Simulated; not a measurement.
Values are calculated unless marked as measured or tabulated.
Species: Er. Configuration: [Xe] 4f12 6s2. Level of theory: Dirac Kohn-Sham, LDA (Slater exchange, Perdew-Wang correlation), spin-unpolarised, spherical densities, finite nucleus; open shells fill j = l - 1/2 first; Fermi nuclear charge, rms radius 5.2516 fm (a radial shooting solver on a logarithmic mesh with Libxc functionals).

Spin-orbit splittings of the eigenvalues, e(l+1/2) - e(l-1/2), with zeta = 2 splitting/(2l+1) and mean radii in bohr:

| shell | occ. | splitting (eV) | zeta (eV) | <r> j=l-1/2 | <r> j=l+1/2 |
|---|---|---|---|---|---|
| 2p | 6 | 915.8 | 610.5 | 0.07149 | 0.07877 |
| 3p | 6 | 192.3 | 128.2 | 0.2148 | 0.2285 |
| 3d | 10 | 42.06 | 16.83 | 0.2013 | 0.2056 |
| 4p | 6 | 43.46 | 28.98 | 0.5172 | 0.5490 |
| 4d | 10 | 7.898 | 3.159 | 0.5776 | 0.5889 |
| 4f | 12 | 1.084 | 0.3097 | 0.8210 | 0.8455 |
| 5p | 6 | 5.400 | 3.600 | 1.419 | 1.536 |
| 5d | 0 | 0.1960 | 0.07838 | 3.407 | 3.621 |
| 6p | 0 | 0.2517 | 0.1678 | 5.469 | 5.904 |

Cost: the calculation behind this took 0.26 s of wall time on one thread (processor not recorded).
